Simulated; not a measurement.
Input (PBE0/def2-SVP):

Input:
```yaml
crystal:
  periodic: [false, false, false]
  atoms:
    - {symbol: Ge, position_ang: [-0.03010674, -0.04440254, -0.05546388]}
    - {symbol: H, position_ang: [0.64973470, -0.63247593, 1.29875633]}
    - {symbol: H, position_ang: [-0.88408644, 1.06107216, 0.77554240]}
    - {symbol: H, position_ang: [1.19776738, 0.99228490, -0.29945444]}
basis:
  gaussian:
    orbitals: def2-SVP
hamiltonian:
  xc: {name: PBE0}
total_charge: -1
```

End of the output:

```
integrals: 0.01 GiB planned
467 factors; integrals over basis functions are off by at most 1.4e-3 eV
mean field: 0.11 GiB planned
mean field evaluation 1: about -56552.0125 eV, gradient 2.0e1 eV
mean field evaluation 2: about -56551.9713 eV, gradient 2.1e1 eV
mean field evaluation 4: about -56552.4031 eV, gradient 3.6e-1 eV
mean field evaluation 8: about -56552.4165 eV, gradient 2.5e-3 eV
mean field -56552.41650767 eV, -2078.2629740523 hartree, gradient 7.7e-5 eV, S^2 0.000000; 0 other end points of the search recorded, 0 dependent functions left out
reference -56552.41652857 eV, -2078.2629748202 hartree; 18, 18 occupied and 29, 29 virtual orbitals, 467 factors
Total energy: -56552.41652857 eV, -2078.2629748202 hartree
```
